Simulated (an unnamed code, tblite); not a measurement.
Removing and adding an electron: Cu(CO)Me (C₂H₃CuO). The state is a singlet with charge 0. Geometry: PBE-D4/def2-SVP. The unnamed code, gas phase; energy differences of separate SCF runs; the oxidised species was run as a doublet alone; the reduced species was run as a doublet alone.

```xyz
7

Cu   -0.347    0.148   -0.450
C    -1.480    0.631   -1.791
O    -2.213    0.944   -2.619
C     0.823   -0.351    0.986
H     0.619    0.243    1.903
H     1.890   -0.190    0.718
H     0.707   -1.424    1.253
```

The xTB rows come from tblite.

```csv
level,−HOMO (eV),vertical IE (eV),−LUMO (eV),vertical EA (eV),HOMO–LUMO gap (eV),IE − EA (eV),remarks
GFN1-xTB,10.71,13.85,9.37,5.77,1.34,8.08,–
GFN2-xTB,9.83,13.02,8.91,4.82,0.92,8.20,–
PBE-D4/def2-TZVP,5.67,8.90,3.19,–,2.47,–,–
PBE-D4/def2-TZVPD,5.70,–,3.26,0.22,2.44,–,HOMO above zero (-1 doublet)
r2SCAN-D4/def2-TZVP,5.78,8.78,3.04,–,2.74,–,–
r2SCAN-D4/def2-TZVPD,5.80,–,3.09,0.26,2.70,–,HOMO above zero (-1 doublet)
PBE0-D4/def2-TZVP,6.61,8.69,2.25,–,4.35,–,–
PBE0-D4/def2-TZVPD,6.63,–,2.34,0.27,4.29,–,HOMO above zero (-1 doublet)
```

   A HOMO above zero means that the electron is unbound at that level or that self-interaction error raises the level; the energy of removing that electron tells which. Raw xTB energy differences between charge states are shifted by several eV; the methods need an empirical correction for them.

Time and hardware: timed runs behind this (inputs of 7 atoms), on Arm Neoverse V1. For example: r2SCAN-D4/def2-TZVPD single point in the unnamed code (2 runs), 3.3 to 60 s each on 4 threads. Each time covers all that its run computed. The hosts were shared with other jobs. The unnamed code was a development build.
